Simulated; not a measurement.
A nudged elastic band was laid between two geometries of C2H7AsBF (12 atoms, charge 0, multiplicity 1).

Level of theory: RKS PBE0-D4/def2-SVP.

* movable images: 9
* climbing image: yes
* spring: 5.0 eV/Å²
* optimiser: quadratic models (default)
* start path: IDPP
* force threshold: 0.05 eV/Å
* iteration limit: 46
* end points: relaxed

First end point:

```xyz
12
Properties=species:S:1:pos:R:3
B -0.690 0.967 -0.556
C 0.471 0.081 -0.069
C 0.880 -0.027 1.377
F 1.589 0.033 -0.865
As -0.722 -1.525 -0.626
H -1.562 1.255 0.230
H -0.688 1.400 -1.681
H 1.465 0.864 1.654
H 1.504 -0.915 1.558
H -0.001 -0.072 2.032
H -1.938 -0.639 -0.956
H -0.229 -1.477 -2.064
```

Last end point:

```xyz
12
Properties=species:S:1:pos:R:3
B -0.637 1.008 -0.647
C 0.548 0.134 -0.203
C 0.934 -0.087 1.237
F 1.686 0.229 -0.973
As -0.486 -1.474 -0.971
H -1.574 1.159 0.099
H -0.594 1.554 -1.722
H 1.514 0.784 1.581
H 1.565 -0.980 1.364
H 0.045 -0.177 1.876
H -1.449 -0.594 -1.786
H -1.476 -1.610 0.179
```

Which bonds break or form, and what moves?

No bond is made or broken. The height of As5 over the plane of its neighbours goes from 0.91 to -0.89 Å.

What energy profile does the band end with?

It converged. The highest image is number 6 of 0 to 10, 0.88 eV above the first end and 0.91 eV above the last; the last end lies 0.03 eV below the first. The profile has 2 maxima (images 2, 6) with wells between them (image 4): this band takes more than one step, which may be the mechanism or a detour left from its start path. A vibrational analysis at the climbing image gives one clearly imaginary mode, 527i cm⁻¹: a first-order saddle point.

```
image  path coordinate (Å)  energy (eV)  height of As5 over the plane of its neighbours (Å)
    0                 0.00         0.00                                                0.91
    1                 0.97         0.07                                                0.94
    2                 1.93         0.18                                                0.96
    3                 2.90         0.12                                                1.02
    4                 3.87         0.01                                                1.03
    5                 4.83         0.17                                                0.90
    6                 5.80         0.88                                                0.01
    7                 6.28         0.37                                               -0.51
    8                 6.76         0.01                                               -0.82
    9                 7.25        -0.02                                               -0.86
   10                 7.73        -0.03                                               -0.89
```

What is the geometry of the highest image?


```xyz
12
Properties=species:S:1:pos:R:3:forces:R:3
B -0.936 0.973 -0.165 0.00 0.00 0.00
C 0.523 0.393 -0.097 -0.01 0.00 0.00
C 1.188 -0.195 1.103 0.00 0.00 0.00
F 1.430 0.805 -0.997 0.00 0.00 0.00
As -0.813 -0.928 -1.036 0.00 0.00 0.00
H -1.568 0.929 0.869 0.00 0.00 0.00
H -1.151 1.821 -0.999 0.00 0.00 0.00
H 1.639 0.642 1.663 0.00 0.00 0.00
H 1.984 -0.902 0.830 0.00 0.00 0.00
H 0.459 -0.684 1.762 0.00 0.00 0.00
H -1.043 -0.911 -2.510 0.00 0.00 0.00
H -1.635 -1.997 -0.391 0.00 0.00 0.00
```

The band took 21 iterations and roughly 40 core-minutes.

Time of the run: 23 min on 2 CPU threads of a shared host.
